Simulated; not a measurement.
Values are calculated unless marked as measured or tabulated.
Es I, configuration [Rn] 5f11 7s1 7p1 (not the ground configuration).

Code: a radial shooting solver on a logarithmic mesh with Libxc functionals. Model: non-relativistic Kohn-Sham, r2SCAN, spin-unpolarised, spherical densities, point nucleus; meta-GGA in the generalised Kohn-Sham scheme; relativity is left out, which matters for an element this heavy.

Energy parts (eV):
part                       energy
total                  -831311.27
kinetic                 831155.05
electron-nucleus      -1972708.56
Hartree                 323630.83
exchange-correlation    -13388.59

Orbitals (lengths in bohr, moments of r in powers of bohr):
| orbital | occ. | eigenvalue (eV) | <r^2> | <r> |
|---|---|---|---|---|
| 1s | 2 | -117093.8 | 0.0003114 | 0.01527 |
| 2s | 2 | -20645.22 | 0.004754 | 0.06371 |
| 2p | 6 | -20017.57 | 0.003485 | 0.05369 |
| 3s | 2 | -5336.836 | 0.02830 | 0.1577 |
| 3p | 6 | -5025.537 | 0.02574 | 0.1493 |
| 3d | 10 | -4444.572 | 0.01935 | 0.1290 |
| 4s | 2 | -1401.590 | 0.1235 | 0.3315 |
| 4p | 6 | -1253.287 | 0.1231 | 0.3298 |
| 4d | 10 | -976.2457 | 0.1201 | 0.3237 |
| 4f | 14 | -590.6542 | 0.1082 | 0.3056 |
| 5s | 2 | -307.0572 | 0.5057 | 0.6733 |
| 5p | 6 | -246.6907 | 0.5451 | 0.6975 |
| 5d | 10 | -139.7099 | 0.6589 | 0.7622 |
| 6s | 2 | -41.0649 | 2.664 | 1.544 |
| 6p | 6 | -24.7172 | 3.420 | 1.742 |
| 5f | 11 | -14.5331 | 1.341 | 1.051 |
| 7s | 1 | -3.8623 | 25.56 | 4.762 |
| 7p | 1 | -1.8127 | 39.26 | 5.899 |

The highest occupied level is 7p at -1.813 eV. The electron density at the nucleus is 7.02e+05 e/bohr^3. The density falls to 0.001 e/bohr^3 at r = 5.57 bohr. Virial ratio -V/T = 2.00019. Summed over all electrons, <r^2> = 120.4 bohr^2, which gives a Langevin (diamagnetic) susceptibility term of -95.4 x 10^-6 cm^3/mol.

Cost: the calculation behind this took 0.16 s on one thread (processor not recorded).
